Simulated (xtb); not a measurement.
C4H3S (SMILES [c-]1cccs1), charge -1, singlet, geometry from GFN2-xTB.

Input for xtb:
```
$ xtb mol.xyz --gfn 0 --chrg -1 --json

# file mol.xyz
8

S     -0.00082766     0.05267305     1.18469317
C     -0.01458724     1.38257716    -0.00751956
C      0.01279089    -1.21209334    -0.00380212
C     -0.00751256     0.73867156    -1.22850840
C      0.00746439    -0.68017748    -1.25133482
H      0.02360557    -2.24376413     0.30791021
H     -0.01333077     1.31026799    -2.15798828
H      0.01403491    -1.28314000    -2.15802336
```

What does this run give for the partial charges in atom order, HOMO-LUMO gap, total energy?


```
Item                                                                                                   Value
-----------------------------  -----------------------------------------------------------------------------
partial charges in atom order  S1 -0.08, C2 -0.40, C3 -0.23, C4 0.00, C5 -0.16, H6 -0.03, H7 -0.06, H8 -0.04
HOMO-LUMO gap                                                                                        3.64 eV
total energy                                                                                   -14.726261 Ha
```
